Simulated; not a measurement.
Harmonic frequencies (cm⁻¹) at PBE0-D4/def2-TZVP from the program: 167, 183, 303, 322, 406, 480, 592, 621, 739, 760, 894, 986, 1199, 1297, 1420, 1663, 1950, 1998, 3148, 3254, 3874.

Each molecule was computed in one conformer, which needn't be the lowest.

(1) Which molecule is it?
A. `C[C](=O)[GaH2]`
B. `C=[C](O)[GaH2]`
C. `[GaH2][CH]1CO1`
D. `[CH3][GaH][CH]=O`

Results:

(1) B.

Wall-clock times of runs on species here: PBE0-D4/def2-TZVP vibrational analysis (4 runs), 2.3 to 3.1 min each. They ran on 2 threads of various AMD EPYC, Arm Neoverse and Intel Xeon processors. Shared hosts; development build.
